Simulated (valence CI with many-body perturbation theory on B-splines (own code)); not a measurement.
# Valence orbitals of Lr XC

Calculated by relativistic CI+MBPT: four valence electrons over a frozen Dirac-Fock core [Ne], radial functions for each j: 11 s, 11 p, 9 d, 7 f, 5 g, 2 h, 1 i, with the one-electron correlation potential Σ1, the two-electron term Σ2, the three-electron term Σ3, Breit, model QED; selected CI, second order for the rest (own B-spline code, finite nucleus).

No measured spectrum was set against this ion. As an estimate, large intervals hold to a few tenths of a per cent, small ones and those within an open d or f shell to about a per cent.

These are the spectroscopic orbitals of the CI (the correlating ones are not listed), shaped by the core and the other valence electrons. h is the expectation value of the core's Dirac-Fock operator, without the valence repulsion; Σ1 is computed up to l = 3 at one energy for each symmetry, that of its lowest orbital but kept below the first core excitation, so for empty shells it is not the orbital's own correlation shift; Breit and QED include the response of the core.

| Orbital | h (hartree) | Σ1 (cm⁻¹) | Breit (cm⁻¹) | QED (cm⁻¹) | ⟨r⟩ (bohr) |
| --- | --- | --- | --- | --- | --- |
| 3s1/2 | -598.57 | -9403 | 173095 | 153009 | 0.1161 |
| 4s1/2 | -320.65 | -3146 | 65208 | 60443 | 0.2190 |
| 5s1/2 | -198.84 | -1440 | 30533 | 29342 | 0.3558 |
| 6s1/2 | -135.1 | -784 | 16904 | 16401 | 0.5256 |
| 3p1/2 | -588.39 | -12839 | 292165 | 32974 | 0.1075 |
| 4p1/2 | -316.51 | -4280 | 110383 | 12868 | 0.2116 |
| 5p1/2 | -196.8 | -1975 | 51256 | 6278 | 0.3493 |
| 6p1/2 | -133.94 | -1079 | 28448 | 3519 | 0.5201 |
| 3p3/2 | -516.54 | -8387 | 120625 | 33797 | 0.1247 |
| 4p3/2 | -287.2 | -3074 | 48072 | 13848 | 0.2349 |
| 5p3/2 | -182.15 | -1479 | 28404 | 6952 | 0.3786 |
| 6p3/2 | -125.62 | -828 | 16132 | 3972 | 0.5555 |
| 3d3/2 | -505.92 | -11449 | 114234 | -1113 | 0.1053 |
| 4d3/2 | -283.15 | -3392 | 43107 | 141 | 0.2169 |
| 5d3/2 | -180.17 | -1537 | 20810 | 190 | 0.3618 |
| 3d5/2 | -491.56 | -8479 | 53688 | 5389 | 0.1102 |
| 4d5/2 | -276.95 | -2475 | 19495 | 2732 | 0.2230 |
| 5d5/2 | -176.98 | -1125 | 9828 | 1488 | 0.3692 |
| 4f5/2 | -274.99 | -2562 | 4231 | -838 | 0.1926 |
| 5f5/2 | -176 | -1261 | 2928 | -420 | 0.3395 |
| 4f7/2 | -272.28 | -2259 | 1538 | 600 | 0.1956 |
| 5f7/2 | -174.6 | -1099 | 1046 | 318 | 0.3431 |
| 5g7/2 | -174.43 |  | 98.2 | -239 | 0.3004 |
| 5g9/2 | -173.62 |  | 28.8 | 185 | 0.3026 |

Among the shells of the start configuration 3s2 3p2, Σ1 is largest in size for 3p1/2, where it is 0.0099 % of h.

Lowest root of each symmetry, sizes in configuration state functions:

```csv
J,Parity,Roots,Reference,Variational,Second order,Change by selected CI (cm⁻¹),Change by second order (cm⁻¹)
0,even,8,34,15733,22205,-23637,0
1,even,11,65,39692,39250,-19503,-4
2,even,16,89,39998,89511,-20301,-35
3,even,10,64,39997,85509,-25159,-35
4,even,6,44,39994,145102,-21369,-39
5,even,2,17,22830,75538,-19623,-14
0,odd,5,30,13946,14580,-17348,-2
1,odd,10,79,38383,59535,-22595,-2
2,odd,11,96,40000,73116,-19470,-17
3,odd,7,83,40000,104050,-24112,-26
4,odd,2,54,33673,85555,-18359,-9
5,odd,1,26,19482,79023,-25838,-18
```

Cost: the calculation behind this took 2.9 min of wall time on one thread of Arm Neoverse V2. The host was shared, so the time is rough.
